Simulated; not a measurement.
Polarisability of the astatine ion At2+, [Hg] 6p3, at imaginary frequency. All-electron calculation, scalar-relativistic Kohn-Sham, LB94 model potential, spin-polarised, spherical densities, finite nucleus; open shells are filled with parallel spins first (spin-orbit coupling, left out, can overturn this in heavy ions); Fermi nuclear charge, rms radius 5.5391 fm. Program: a radial shooting solver on a logarithmic mesh with Libxc functionals. Response by self-consistent Sternheimer equations with the Hartree and adiabatic LDA kernel, the relativistic mass of each level held fixed and spin-orbit coupling left out.

w (hartree)  alpha1(iw) (bohr^3)
0.00266                    15.69
0.0143                     15.68
0.0360                     15.63
0.0697                     15.48
0.118                      15.10
0.186                      14.33
0.280                      12.96
0.413                      10.91
0.605                      8.390
0.892                      5.876
1.35                       3.785
2.12                       2.234
3.59                       1.133
6.94                      0.4311
17.5                      0.1026

Static values: alpha1 = 15.69 bohr^3 (2.325 angstrom^3; uncoupled 25.19). C6 = 128.6, triple-dipole C9 = 1410 atomic units. One-pole (London) frequency 4 C6 / (3 alpha1^2) = 0.697 hartree, against 1.069 for minus the highest occupied eigenvalue.

The calculation behind this took 2.1 s of wall time on one thread (processor not recorded).
